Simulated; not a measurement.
Correlation energies from several functionals, in hartree. Species: Rn [Rn]; Tl3+ [Xe] 4f14 5d10; Mn2+ [Ar] 3d5; N4+ [He] 2s1; Re [Xe] 4f14 5d5 6s2. Calculated with a radial shooting solver on a logarithmic mesh with Libxc functionals: non-relativistic Kohn-Sham, exchange-only LDA, spin-polarised, spherical densities, point nucleus. Every spin shell is full or empty, so the densities are truly spherical. Functionals are evaluated on that one density, not self-consistently.

functional,Rn,Tl3+,Mn2+,N4+,Re
PW92,-8.9884,-8.3050,-1.9739,-0.21424,-7.6626
VWN5,-9.0240,-8.3390,-1.9839,-0.21527,-7.6949
PBE,-5.3191,-4.8907,-1.0029,-0.056877,-4.4700
PBEsol,-5.9489,-5.4675,-1.1552,-0.073688,-5.0159
PW91,-5.7020,-5.2472,-1.0959,-0.069414,-4.8015
OP (B88),-4.5770,-4.2384,-0.99619,-0.078100,-3.8955
TPSS,-5.3168,-4.8882,-1.0061,-0.055072,-4.4668
revTPSS,-5.3626,-4.9259,-1.0234,-0.057607,-4.5078
SCAN,-5.3452,-4.9035,-1.0010,-0.055917,-4.5354

Run times: 5 timed runs behind this needed 0.06 to 0.26 s of wall time each (median 0.26 s), on one thread (processor not recorded).
